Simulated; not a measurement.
Ionisation ladder of thulium, from Tm XXXVIII to Tm XLVIII. Each ion is in the ground configuration listed by NIST, and IE = E(next ion) - E(this ion). All-electron calculation, scalar-relativistic Kohn-Sham, r2SCAN, spin-unpolarised, spherical densities, finite nucleus; meta-GGA in the generalised Kohn-Sham scheme; Fermi nuclear charge, rms radius 5.2256 fm. Program: a radial shooting solver on a logarithmic mesh with Libxc functionals.

species         configuration  IE, Delta-SCF (eV)  <r> HOMO (bohr)  IE, NIST (eV)       kind  error (eV)
Tm XXXVIII  [Ar] 3d10 4s2 4p2              1664.0            0.450           1706     theory       -42.0
Tm XXXIX    [Ar] 3d10 4s2 4p1              1713.4            0.448           1761     theory       -47.6
Tm XL           [Ar] 3d10 4s2              1899.0            0.435           1889     theory       +10.0
Tm XLI          [Ar] 3d10 4s1              1946.0            0.433           1945  semi-emp.        +0.8
Tm XLII             [Ar] 3d10              3324.5            0.194           3298     theory       +26.5
Tm XLIII             [Ar] 3d9              3441.4            0.192           3409     theory       +32.4
Tm XLIV              [Ar] 3d8              3559.7            0.190           3528     theory       +31.7
Tm XLV               [Ar] 3d7              3679.4            0.189           3653     theory       +26.4
Tm XLVI              [Ar] 3d6              3800.5            0.187           3775     theory       +25.5
Tm XLVII             [Ar] 3d5              3922.9            0.186           3895     theory       +27.9
Tm XLVIII            [Ar] 3d4              4046.7            0.184           4075     theory       -28.3

Reference values: NIST Atomic Spectra Database (exp. = measured, semi-emp. = semi-empirical, theory = theoretical value adopted there). Errors are taken from the NIST values before rounding. The ionisation energy per charge of the ion left behind rises most, in proportion, at Tm XLII ([Ar] 3d10), from 47.464 to 79.155 eV. Spin polarisation and multiplet splitting are left out, so open shells lie too high by an amount that depends on their filling. Spin-orbit splitting is averaged out at the scalar-relativistic level.

Beside tabulated values, note that spin-unpolarised runs miss the spin-polarisation part of the exchange energy of open shells.

Run times: 12 timed runs behind this needed 0.08 to 5.2 s of wall time each (median 0.09 s), on one thread (processor not recorded).
